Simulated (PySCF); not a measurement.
A survey of 29Si NMR shifts

[PySCF 2.14: geometry from GFN2-xTB; GIAO PBE0/pcSseg-1 shieldings; in vacuum; equivalent nuclei averaged; one computed conformer; non-relativistic Hamiltonian]

Shieldings were converted by a linear fit to measured shifts: 29Si (scatter 8.9 ppm rms, 25.8 ppm with the 6 outliers that the fit left out vs TMS, solution or neat liquid). A few per cent of atoms miss by over 2 rms, more outside the fitted compound classes.

Task: Give the 29Si shifts of `N#CC/C([SiH2]F)=C(\[SiH3])C#N`, `C[SiH2]/C(C#N)=C(\C#N)CF`, `C=C(C#C[SiH2]C)C(Cl)(Cl)Cl`, `C=C[SiH2][Si@H]([SiH3])[SiH2][SiH3]`, `C=N[SiH2]N([SiH3])[SiH2][SiH2][SiH3]`.

Result: 
| compound | environment | δ (ppm) |
| --- | --- | --- |
| [N:1]#[C:2][CH2:3]/[C:4]([SiH2:5][F:6])=[C:7](\[SiH3:8])[C:9]#[N:10] | Si5: silicon bonded to C, F, 2 H | -17.0 |
| [N:1]#[C:2][CH2:3]/[C:4]([SiH2:5][F:6])=[C:7](\[SiH3:8])[C:9]#[N:10] | Si8: silicon bonded to C, 3 H | -69.8 |
| C[SiH2]/C(C#N)=C(\C#N)CF | silicon bonded to 2 C, 2 H | -37.0 |
| C=C(C#C[SiH2]C)C(Cl)(Cl)Cl | silicon bonded to 2 C, 2 H | -62.9 |
| [CH2:1]=[CH:2][SiH2:3][Si@H:4]([SiH3:5])[SiH2:6][SiH3:7] | Si3: silicon bonded to C, Si, 2 H | -64.9 |
| [CH2:1]=[CH:2][SiH2:3][Si@H:4]([SiH3:5])[SiH2:6][SiH3:7] | Si5: silicon bonded to Si, 3 H | -101.3 |
| [CH2:1]=[CH:2][SiH2:3][Si@H:4]([SiH3:5])[SiH2:6][SiH3:7] | Si7: silicon bonded to Si, 3 H | -104.2 |
| [CH2:1]=[CH:2][SiH2:3][Si@H:4]([SiH3:5])[SiH2:6][SiH3:7] | Si6: silicon bonded to 2 Si, 2 H | -109.3 |
| [CH2:1]=[CH:2][SiH2:3][Si@H:4]([SiH3:5])[SiH2:6][SiH3:7] | Si4: silicon bonded to 3 Si, H | -121.2 |
| [CH2:1]=[N:2][SiH2:3][N:4]([SiH3:5])[SiH2:6][SiH2:7][SiH3:8] | Si3: silicon bonded to 2 N, 2 H | -29.5 |
| [CH2:1]=[N:2][SiH2:3][N:4]([SiH3:5])[SiH2:6][SiH2:7][SiH3:8] | Si6: silicon bonded to N, Si, 2 H | -30.8 |
| [CH2:1]=[N:2][SiH2:3][N:4]([SiH3:5])[SiH2:6][SiH2:7][SiH3:8] | Si5: silicon bonded to N, 3 H | -43.9 |
| [CH2:1]=[N:2][SiH2:3][N:4]([SiH3:5])[SiH2:6][SiH2:7][SiH3:8] | Si8: silicon bonded to Si, 3 H | -103.1 |
| [CH2:1]=[N:2][SiH2:3][N:4]([SiH3:5])[SiH2:6][SiH2:7][SiH3:8] | Si7: silicon bonded to 2 Si, 2 H | -113.8 |

Task: Match the shifts -8.7, -19.5, -34.2, -68.5 ppm to `C[Si@]1(N)C=CC(C#N)=C1F`, `C=Cc1nccnc1[SiH2]F`, `NC(=O)/C=C/C(=O)CC[SiH3]`, `N#C[Si@H](CC(Cl)Cl)C1CC1`.

Result: -8.7: C=Cc1nccnc1[SiH2]F (silicon bonded to C, F, 2 H); -19.5: C[Si@]1(N)C=CC(C#N)=C1F (silicon bonded to 3 C, N, in a 5-membered ring); -34.2: N#C[Si@H](CC(Cl)Cl)C1CC1 (silicon bonded to 3 C, H); -68.5: NC(=O)/C=C/C(=O)CC[SiH3] (silicon bonded to C, 3 H).

Timing: 9 timed runs behind this (PBE0/pcSseg-1 NMR shielding; inputs of 17 to 22 atoms) took 60 s to 2.5 min of wall time each (median 79 s), on one thread of various Arm Neoverse and Intel Xeon processors. The hosts were shared with other jobs, which can slow a run.
